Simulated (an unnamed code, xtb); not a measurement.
**Relative energy of two isomers of C4H9O2P**

We compare a, `C=CC[P@](C)(=O)O`, a singlet, with b, `C=C(C)[P@](C)(=O)O`, a singlet. Both are isolated molecules in the gas phase, relaxed with B3LYP/def2-SVP, each in the lowest conformer that the search found.

a (Å):

```yaml
atoms:
  - { symbol: C, position_ang: [1.7123, -1.2457, -1.3038] }
  - { symbol: C, position_ang: [0.4389, -1.0922, -0.9257] }
  - { symbol: C, position_ang: [-0.1485, -1.5978, 0.3586] }
  - { symbol: C, position_ang: [0.5801, 0.8003, 1.9057] }
  - { symbol: O, position_ang: [-1.5706, -0.8461, 2.6513] }
  - { symbol: O, position_ang: [-1.7110, 0.6331, 0.4865] }
  - { symbol: P, position_ang: [-0.8011, -0.3030, 1.4919] }
  - { symbol: H, position_ang: [2.4368, -1.7861, -0.6850] }
  - { symbol: H, position_ang: [2.0755, -0.8434, -2.2535] }
  - { symbol: H, position_ang: [-0.2527, -0.5431, -1.5752] }
  - { symbol: H, position_ang: [0.5750, -2.1962, 0.9368] }
  - { symbol: H, position_ang: [-1.0263, -2.2426, 0.1729] }
  - { symbol: H, position_ang: [0.1853, 1.6252, 2.5169] }
  - { symbol: H, position_ang: [1.0525, 1.2048, 0.9993] }
  - { symbol: H, position_ang: [1.3249, 0.2460, 2.4960] }
  - { symbol: H, position_ang: [-2.6306, 0.6148, 0.7926] }
```

b (Å):

```xyz
16

C    -2.2451   -0.8354    1.3712
C    -1.0516   -0.2461    1.2129
C    -0.8144    1.2407    1.2836
C     1.2108   -0.8413   -0.5737
O     0.0179   -2.8123    1.0365
O     1.4779   -0.8617    2.0634
P     0.3717   -1.3632    0.9492
H    -2.3381   -1.9238    1.3201
H    -3.1513   -0.2488    1.5597
H    -0.0494    1.4789    2.0405
H    -0.4455    1.6403    0.3231
H    -1.7402    1.7790    1.5379
H     0.5303   -0.9835   -1.4260
H     2.0941   -1.4829   -0.7089
H     1.5307    0.2093   -0.5231
H     1.3846   -1.3863    2.8733
```

Question: Estimate E(b) − E(a) at the level CCSD(T)/def2-SVP + ΔMP2/def2-TZVPP.

Answer: Calculated at CCSD(T)/def2-SVP + ΔMP2/def2-TZVPP: E(b) − E(a) = −1.20 kcal/mol, so structure b lies lower.

Level by level:

| level | geometry | E(b) − E(a) (kcal/mol) | departure from the last row (kcal/mol) | job, with rough time for the two |
| --- | --- | --- | --- | --- |
| GFN2-xTB | GFN2-xTB | −2.55 | −1.35 | optimisation |
| HF/STO-3G | GFN2-xTB | −1.82 | −0.62 | single point, 0.4 s |
| r2SCAN-D4/def2-SVP | GFN2-xTB | −1.65 | −0.45 | single point, 4.1 s |
| B3LYP/def2-SVP | B3LYP/def2-SVP | −1.39 | −0.18 | optimisation, 76 s |
| HF/def2-SVP | B3LYP/def2-SVP | −1.36 | −0.16 | part of the CCSD(T) run |
| MP2/def2-SVP | B3LYP/def2-SVP | −2.34 | −1.14 | part of the CCSD(T) run |
| CCSD(T)/def2-SVP | B3LYP/def2-SVP | −2.17 | −0.97 | single point |
| CCSD(T)/def2-SVP + ΔMP2/def2-TZVPP | B3LYP/def2-SVP | −1.20 |  | single point, 89 s |

As drawn, both hold the same kinds of bond in the same numbers. Structure a has 1 methyl group, b 2.

The levels shown agree on the order. The largest departure from CCSD(T)/def2-SVP + ΔMP2/def2-TZVPP is that of GFN2-xTB, 1.35 kcal/mol. The last row adds to CCSD(T) the change of the MP2 difference between the two basis sets, here +0.97 kcal/mol.

With thermal terms from frequencies at re-optimised GFN2-xTB minima (ideal gas, soft modes damped towards free rotors, one conformer each, 298.15 K, 1 atm): the zero-point term adds +0.23 kcal/mol; ΔH is −0.90 and ΔG −0.78 kcal/mol.

The correlated steps freeze 11 core orbitals. Programs: unnamed code, xtb 6.7.1; the last row on 4 threads of Arm Neoverse V1 on a shared host.
